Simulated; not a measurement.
Ionisation ladder of lithium, from Li to Li2+. Each ion is in the ground configuration listed by NIST, and IE = E(next ion) - E(this ion), with E = 0 for the bare nucleus. Method: non-relativistic Kohn-Sham, LDA (Slater exchange, Perdew-Wang correlation), spin-unpolarised, spherical densities, point nucleus; without spin polarisation the odd electron is poorly described; computed with a radial shooting solver on a logarithmic mesh with Libxc functionals.

species,configuration,E (hartree),"IE, Delta-SCF (eV)",-e(HOMO) (eV),HOMO,<r> HOMO (bohr),"IE, NIST (eV)",kind,error (eV)
Li,[He] 2s1,-7.33461,5.236,2.874,2s,3.93,5.392,exp.,-0.155
Li+,[He],-7.14218,78.131,59.591,1s,0.585,75.640,theory,+2.491
Li2+,1s1,-4.27093,116.22,97.429,1s,0.520,122.45,theory,-6.2

Reference values: NIST Atomic Spectra Database (exp. = measured, semi-emp. = semi-empirical, theory = theoretical value adopted there). The ionisation energy per charge of the ion left behind rises most, in proportion, at Li+ ([He]), from 5.236 to 39.065 eV. Spin polarisation and multiplet splitting are left out, so open shells lie too high by an amount that depends on their filling.

Timing: 3 timed runs behind this took 0.02 to 0.03 s of wall time each, on one thread (processor not recorded).
